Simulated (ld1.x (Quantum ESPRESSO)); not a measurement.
The numbers below are computed, except where a source is named.
**Hardness and transferability of assorted potentials**

Generated with ld1.x 7.5 (TM, RRKJ, ultrasoft, PAW), atompaw 4.2 or ONCVPSP 4.0.1. The cutoff is in Ry: for ld1.x and atompaw files where the sum of valence levels is converged to 10 mRy in a Bessel basis, for ONCV files where the hardest occupied wave has 1 mHa per electron of residual kinetic energy. The error is the largest all-electron minus pseudo excitation energy over each file’s own four to seven test configurations (ionisations up to +4, promotions, holes and added fractions of an electron), all of which were solved. The labels leave out finer settings (local radius, basis sizes, second energies), which also bear on the numbers. Spin-polarised tests are not counted. The rows are a selection from randomly drawn settings: files with unsolved tests, undetermined cutoffs or missed reference levels are left out.

```tsv
element	potential	cutoff (Ry)	largest error (meV)	bound ghosts
O	ultrasoft, LDA (PZ), scalar-relativistic, rc 1.05/1.15 (sp), local smoothed, core correction yes, reference 2s2 2p4	55	+687	none
Cr	ultrasoft, PBEsol, scalar-relativistic, rc 1.50/1.85/1.65 (spd), local smoothed, core correction yes, reference 3s2 3p6 3d6 4s0 4p0	40	+61	none
Ge	TM semilocal, PW91, non-relativistic, rc 1.60/1.65/1.70 (spd), local d, core correction yes, reference 4s2 4p2	30	-231	none
Cd	TM semilocal, PBEsol, scalar-relativistic, rc 2.05/2.45/1.00 (spd), local s, core correction yes, reference 4d10 5s1 5p0	110	-170	none
Pa	ultrasoft, PBEsol, scalar-relativistic, rc 2.30/2.85/4.65/1.20 (spdf), local smoothed, core correction no, reference 5f2 6s2 6p6 6d1 7s1 7p0	90	+58	none
```

(1) Fill in the row for Pt: RRKJ, PBEsol, scalar-relativistic, rc 2.55/1.45/1.30 (spd), local smoothed, core correction no, reference 5p6 5d9 6s1 6p0.

(2) Fill in the row for Mn: PAW, PBEsol, scalar-relativistic, rc 2.70/4.30/1.90 (spd), local smoothed, core correction yes, reference 3d5.5 4s1.5 4p0.

## Answers

(1) cutoff 100 Ry, largest error -131 meV, bound ghosts: none.

(2) cutoff 30 Ry, largest error +287 meV, bound ghosts: none.

Cost: 7 timed runs behind this took 1.1 to 5.3 s of wall time each (median 1.9 s), on one thread (processor not recorded).
